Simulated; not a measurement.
Reactions of FH₅O₄Si₂ (`O[Si](O)(O)O[SiH2]F`).

Gas-phase electronic energies from the program, PBE0-D4/def2-TZVP geometries. CCSD(T)/CBS adds triple-zeta CCSD(T) − MP2 to the extrapolated MP2 energy (def2 sets, frozen cores). This one scheme is used for every species. Functionals use def2-TZVPP. B3LYP here is the variant with VWN-RPA as its local correlation; programs differ in this. def2 core potentials past Kr. For Ga, Ge, In, Te outer-core shells are correlated without core-valence functions, which leaves a few kJ/mol of doubt a bond. Scalar relativity is left out up to krypton. One conformer a species, not always the lowest. Close contacts that the SMILES don't draw, and that count in the energies: Ga···O 2.20 Å in `O[Si](O)(O)[O][GaH2]`; O···In 2.38 Å in `[CH3][In]([F])[O][Si](O)(O)O`; B···O 1.95 Å in `O=CB[SiH2]F`.

| reaction | CCSD(T)/CBS(def2) (kJ/mol) |
| --- | --- |
| `O[Si](O)(O)O[SiH2]F` + `CN[SiH2]O` → `CN([SiH2]O)[SiH2]F` + `O[Si](O)(O)O` | 47 |
| `O[Si](O)(O)O[SiH2]F` + `[OH][GaH2]` → `O[Si](O)(O)[O][GaH2]` + `O[SiH2]F` | ? |
| `O[Si](O)(O)O[SiH2]F` + `[CH3][GeH]` → `O[SiH](O)O[SiH2]F` + `[CH3][Ge][OH]` | 23 |
| `O[Si](O)(O)O[SiH2]F` + `OC(F)[TeH]` → `O[Si](O)(O)[TeH]` + `OC(F)O[SiH2]F` | 66 |
| `O[Si](O)(O)O[SiH2]F` + `C[O][In]([CH3])[F]` → `[CH3][In]([F])[O][Si](O)(O)O` + `CO[SiH2]F` | -39 |
| `O[Si](O)(O)O[SiH2]F` + `[OH][Al]([F])[Cl]` → `O[Si](O)(O)[O][Al]([F])[Cl]` + `O[SiH2]F` | -6 |
| `O[Si](O)(O)O[SiH2]F` + `[AlH2][SiH]1C[SiH2]1` → `F[SiH2][SiH]1C[SiH2]1` + `O[Si](O)(O)[O][AlH2]` | ? |
| `O[Si](O)(O)O[SiH2]F` + `F[SiH3]` → `F[SiH2][SiH2]F` + `O[Si](O)(O)O` | ? |
| `O[Si](O)(O)O[SiH2]F` + `CBC=O` → `O=CB[SiH2]F` + `CO[Si](O)(O)O` | 261 |

(1) Fill in the missing values. (Best estimate.)

Largest T1 diagnostic: 0.019, for `O=CB[SiH2]F`.

Results:

(1) Computed: `O[Si](O)(O)O[SiH2]F` + `[OH][GaH2]` → `O[Si](O)(O)[O][GaH2]` + `O[SiH2]F`: -11.1 kJ/mol; `O[Si](O)(O)O[SiH2]F` + `[AlH2][SiH]1C[SiH2]1` → `F[SiH2][SiH]1C[SiH2]1` + `O[Si](O)(O)[O][AlH2]`: +11.8 kJ/mol; `O[Si](O)(O)O[SiH2]F` + `F[SiH3]` → `F[SiH2][SiH2]F` + `O[Si](O)(O)O`: +149.1 kJ/mol.

Wall times of runs on species here (5 to 14 atoms): PBE0-D4/def2-TZVPP single point (26 runs), 0.55 to 20 s each on 2 to 4 threads, plus one NVIDIA H100 GPU for 4 of the runs; PBE0-D4/def2-TZVP vibrational analysis (21 runs), 7.5 s to 6.6 min each on 2 to 4 threads, plus one NVIDIA H100 GPU for 4 of the runs. They ran on various AMD EPYC, Arm Neoverse and Intel Xeon processors (where recorded). Some hosts and some GPUs were shared with other jobs. The program was a development build.
